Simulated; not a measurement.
`CB[SiH2]OC`. Charge 0, multiplicity 1.

Cartesian coordinates in Å:
```
C -0.481 -0.332 1.963
B -1.309 0.356 0.845
Si -0.582 0.970 -0.930
O 1.043 0.740 -1.145
C 1.589 -0.545 -1.300
H -0.663 -1.409 1.799
H -0.839 -0.133 2.977
H 0.600 -0.189 1.911
H -2.490 0.506 1.020
H -0.796 2.437 -1.074
H -1.328 0.281 -2.033
H 1.205 -1.039 -2.201
H 2.673 -0.451 -1.395
H 1.376 -1.189 -0.437
```

Question: List the harmonic frequencies (cm⁻¹, unscaled) at PBE0-D4/def2-TZVP. (Estimate.)

Answer: Computed: 75, 80, 92, 122, 142, 212, 372, 399, 527, 555, 744, 774, 808, 856, 896, 910, 1033, 1134, 1156, 1181, 1214, 1302, 1416, 1466, 1480, 1495, 1496, 2151, 2205, 2567, 2984, 3002, 3057, 3083, 3114, 3135.

Question: Is this a minimum?

Answer: Yes, all 36 modes are real.

Question: Give the ideal-gas thermochemistry at 298.15 K and 1 bar (rigid rotor, harmonic oscillator; point group C1, symmetry number 1).

Answer: Zero-point energy 282.5 kJ/mol; H(298) − E = 307.7 kJ/mol; entropy 378.1 J/(mol·K), of which translation 164.7, rotation 112.8, vibration 100.6; G(298) − E = 195.0 kJ/mol. Modes under 100 cm⁻¹ are hindered rotations or soft bends, so the harmonic entropy is rough.

Question: And at 400, 500, 600, 800 and 1000 K?

Answer: 
```
T (K)  H − E (kJ/mol)  S (J/mol/K)  G − E (kJ/mol)
  400           322.0        419.2           154.4
  500           338.6        456.0           110.6
  600           357.3        490.1            63.2
  800           400.0        551.3           -41.1
 1000           447.9        604.7          -156.8
```

Wall times of runs on this molecule (14 atoms): PBE0-D4/def2-TZVP relaxation, 48 s; PBE0-D4/def2-TZVP vibrational analysis, 3.8 min. They ran on 4 threads of Arm Neoverse V1. The hosts were shared, so the times are rough. The program was a development build.
